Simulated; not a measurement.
Isolated molecules relaxed with PBE0-D4/def2-TZVP; ΔE leaves out vibrations. CBS: MP2 limit from def2 TZ/QZ plus the TZ coupled-cluster correction, frozen cores. DFT in def2-TZVPP. B3LYP here is the variant with VWN-RPA as its local correlation; programs differ in this. For Se outer-core shells are correlated without core-valence functions, which leaves a few kJ/mol of doubt a bond. Scalar relativity is left out up to krypton. One conformer a species, not always the lowest.

Consider the redistribution: `O[Si]1([SeH])CN1` + `O[Si](O)(O)[O][AlH2]` → `O[Si]1([O][AlH2])CN1` + `O[Si](O)(O)[SeH]`.

`O[Si]1([SeH])CN1`:

Cartesian coordinates in Å:
```
O -1.490 -0.419 1.312
Si -0.377 0.201 0.285
Se -0.440 2.451 0.492
C 0.090 -0.811 -1.144
N 1.113 -0.492 -0.068
H -1.584 0.007 2.166
H 0.920 2.563 -0.046
H -0.283 -1.837 -1.163
H 0.350 -0.442 -2.134
H 1.699 -1.222 0.301
```

`O[Si](O)(O)[O][AlH2]`:

```xyz
11

O    -1.785    0.322    0.888
Si   -0.454   -0.485    0.398
O    -0.870   -1.415   -0.879
O     0.043   -1.336    1.705
O     0.740    0.458   -0.132
Al    1.419    1.524   -1.253
H    -1.829    0.533    1.822
H    -1.675   -1.927   -0.789
H     0.940   -1.671    1.689
H     2.996    1.606   -1.277
H     0.474    2.391   -2.173
```

`O[Si]1([O][AlH2])CN1`:

```xyz
12

O    -0.539    0.210    2.282
Si   -0.182   -0.063    0.714
O     0.185    1.341    0.006
Al    0.536    1.982   -1.531
C     0.385   -1.699    0.192
N    -1.024   -1.210   -0.181
H    -0.407    1.108    2.591
H     1.388    1.122   -2.543
H     0.028    3.450   -1.807
H     1.011   -1.929   -0.669
H     0.421   -2.485    0.947
H    -1.801   -1.825   -0.001
```

`O[Si](O)(O)[SeH]`:

Z-matrix (Å, degrees):
```
Si
O 1 1.628
O 1 1.631 2 107.6
O 1 1.636 2 115.8 3 -117.2
Se 1 2.268 2 102.0 3 123.2
H 2 0.959 1 116.6 3 25.9
H 3 0.959 1 116.8 2 -152.9
H 4 0.959 1 116.5 2 -72.9
H 5 1.469 1 92.2 2 170.8
```

```json
{"species": "`O[Si]1([SeH])CN1`", "B3LYP-D4 energy (Eh)": "-2862.34332"}
{"species": "`O[Si](O)(O)[O][AlH2]`", "B3LYP-D4 energy (Eh)": "-836.31492"}
{"species": "`O[Si]1([O][AlH2])CN1`", "B3LYP-D4 energy (Eh)": "-779.14687"}
{"species": "`O[Si](O)(O)[SeH]`", "B3LYP-D4 energy (Eh)": "-2919.50662"}
```

Problem. Work out ΔE.

Solution. ΔE = (-779.14687) + (-2919.50662) − (-2862.34332) − (-836.31492) = 0.00475 Eh = +12.5 kJ/mol. CCSD(T)/CBS gives +12.2 kJ/mol.

Largest T1 diagnostic among the species: 0.012.

Wall-clock times of runs on species here (9 to 12 atoms): PBE0-D4/def2-TZVPP single point (4 runs), 3.6 to 7 s each; B3LYP-D4/def2-TZVPP single point (4 runs), 6 to 11 s each; PBE0-D4/def2-TZVP relaxation (4 runs), 40 s to 3.8 min each; PBE0-D4/def2-TZVP vibrational analysis (2 runs), 2.5 to 6 min each; CCSD(T)/def2-TZVPP single point (4 runs), 3.3 to 8.5 min each. They ran on 4 threads of various AMD EPYC, Arm Neoverse and Intel Xeon processors. The hosts were shared with other jobs. The program was a development build.
